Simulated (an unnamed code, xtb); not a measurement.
One start relaxed at several levels (xtb for GFN2-xTB, else the unnamed code in def2-TZVP with def2 ECPs; correlated levels with the program's default frozen cores; the unnamed code runs restricted): InF3 (intended: SMILES [F][In]([F])[F]), every atom displaced at random, sigma 0.10 A.

```xyz
4

In     0.0199    -0.1005    -0.0671
F      1.0810    -1.4298     0.9216
F     -1.9004    -0.1282    -0.0011
F      0.7994     1.6585    -0.8534
```
Charge 0, spin multiplicity 1.

MP2 started from a stationary point reached with PBE/def2-TZVP with def2 ECPs. Bonds are judged by distance (1.2 times the sum of covalent radii, 1.32 for bridging hydrogen, 1.5 where pieces are held stiffly; atoms across a flat four-ring of two O, N, S or halogen bridges, and doubly bridged s-block atoms, are not joined).

```tsv
level	first stationary point	lowering from it (kcal/mol)	final structure	point group	F–In bonds (Å)	lowest mode (cm⁻¹)	rough cost (core-s, shared machine)
GFN2-xTB	minimum	0.0	same bonds	D3h	1.964	74	-
PBE	minimum	0.0	same bonds	D3h	1.945	114	70
PBE0	minimum	0.0	same bonds	D3h	1.919	122	100
MP2	minimum	0.0	same bonds	D3h	1.916	127	200 (from a pre-relaxed start)
```
